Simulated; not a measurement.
Coulomb parameter of the 5f shell of neutral uranium in the model configuration [Rn] 5f1 6d1 7s2 7p2, as a second difference U = [E(n + 0.5) + E(n - 0.5) - 2 E(n)] / (0.5)^2 with all orbitals relaxed. "Bare": the charge of the atom changes with n. "Screened": the 7p shell takes up the change at fixed total charge, which measures U(5f,5f) + U(7p,7p) - 2 U(5f,7p). Method: Dirac Kohn-Sham, PBEsol, spin-unpolarised, spherical densities, point nucleus; open shells are shared between the two j in proportion to 2j + 1; computed with a radial shooting solver on a logarithmic mesh with Libxc functionals.

case                      configuration  E - E(n) (eV)
start              [Rn] 5f1 6d1 7s2 7p2          0.000
bare +0.5        [Rn] 5f1.5 6d1 7s2 7p2         -6.044
bare -0.5        [Rn] 5f0.5 6d1 7s2 7p2          8.830
screened +0.5  [Rn] 5f1.5 6d1 7s2 7p1.5         -5.241
screened -0.5  [Rn] 5f0.5 6d1 7s2 7p2.5          6.606

U(bare) = 11.145 eV, U(screened by 7p) = 5.459 eV. The step up makes a negative ion, whose loosely bound charge lowers the bare value.

Run times: 5 timed runs behind this took 0.25 to 0.36 s of wall time each (median 0.26 s), on one thread (processor not recorded).
